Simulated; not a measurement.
Gas-phase electronic energies from the program, PBE0-D4/def2-TZVP geometries. CCSD(T)/CBS adds triple-zeta CCSD(T) − MP2 to the extrapolated MP2 energy (def2 sets, frozen cores). This one scheme is used for every species. DFT in def2-TZVPP. Elements past krypton have def2 core potentials. For Sb outer-core shells are correlated without core-valence functions, which leaves a few kJ/mol of doubt a bond. Each species was taken in one conformer, which may not be the lowest.

`[SiH3][Sb]([Cl])[Cl]` + `CCO` → `CC[O][Sb]([SiH3])[Cl]` + HCl  (ligand exchange at the Sb–Cl bond)

`[SiH3][Sb]([Cl])[Cl]`:

Z-matrix (Å, degrees):
```
Si
Sb 1 2.597
H 1 1.486 2 108.6
H 1 1.486 2 108.7 3 -119.2
H 1 1.482 2 107.7 3 120.4
Cl 2 2.356 1 91.6 3 -70.6
Cl 2 2.356 1 91.6 3 -169.7
```

`CCO`:

```xyz
9

C    -0.113    0.460   -0.781
C    -0.046    0.040    0.672
O    -0.064   -1.362    0.840
H    -0.147    1.549   -0.870
H    -1.002    0.045   -1.260
H     0.766    0.111   -1.332
H    -0.920    0.410    1.213
H     0.840    0.479    1.152
H     0.686   -1.731    0.367
```

`CC[O][Sb]([SiH3])[Cl]`:

Z-matrix (Å, degrees):
```
C
C 1 1.512
H 1 1.092 2 110.3
H 1 1.092 2 111.1 3 -119.8
H 1 1.093 2 110.3 3 119.9
O 2 1.418 1 111.6 3 56.1
H 2 1.095 1 110.4 3 -62.3
H 2 1.100 1 110.2 3 180.0
Sb 6 1.956 2 120.0 1 96.2
Si 9 2.591 6 89.2 2 -178.1
Cl 9 2.379 6 100.1 2 -87.1
H 10 1.486 9 108.4 6 166.6
H 10 1.483 9 108.0 6 46.5
H 10 1.487 9 109.8 6 -74.2
```

HCl:

Cartesian coordinates in Å:
```
Cl 0.443 -0.065 0.457
H -0.443 0.065 -0.457
```

CCSD(T)/CBS gives +50.1 kJ/mol.

Question: Another level gave +62.4 kJ/mol. Which?
A. SCS-MP2/def2-TZVPP
B. r2SCANh-D4/def2-TZVPP
C. CAM-B3LYP-D4/def2-TZVPP
D. r2SCAN0/def2-TZVPP

Answer: D. r2SCAN0 62.4, SCS-MP2/def2-TZVPP 46.2, r2SCANh-D4 56.7, CAM-B3LYP-D4 50.6 kJ/mol.

Largest T1 diagnostic among the species: 0.014.

In def2-TZVPP, CCSD(T) changes the Hartree–Fock value by −24.8 kJ/mol (the triples alone add −3.9 kJ/mol) and MP2 changes it by −23.8 kJ/mol. At CCSD(T), def2-SVP lies −5.3 kJ/mol from the extrapolated value and def2-TZVPP −5.6 kJ/mol.

CCSD(T)/CBS has its own doubt, a few kJ/mol and more with outer-core shells, so smaller differences from it don't rank the levels.

Wall times of runs on species here (2 to 14 atoms): CCSD(T)/def2-SVP single point (4 runs), 0.1 to 11 s each on 2 threads, plus one NVIDIA H100 GPU for one of the runs; PBE0-D4/def2-TZVPP single point (4 runs), 0.2 to 7.5 s each on 2 threads, plus one NVIDIA H100 GPU for one of the runs; CCSD(T)/def2-TZVPP single point (4 runs), 0.25 to 30 s each on 2 threads, plus one NVIDIA H100 GPU for 2 of the runs; PBE0-D4/def2-TZVP vibrational analysis (4 runs), 1.5 s to 7 min each on 2 threads, plus one NVIDIA H100 GPU for one of the runs. The processor was AMD EPYC 7R13 (where recorded). Some hosts and some GPUs were shared, so the times are rough. The program was a development build.
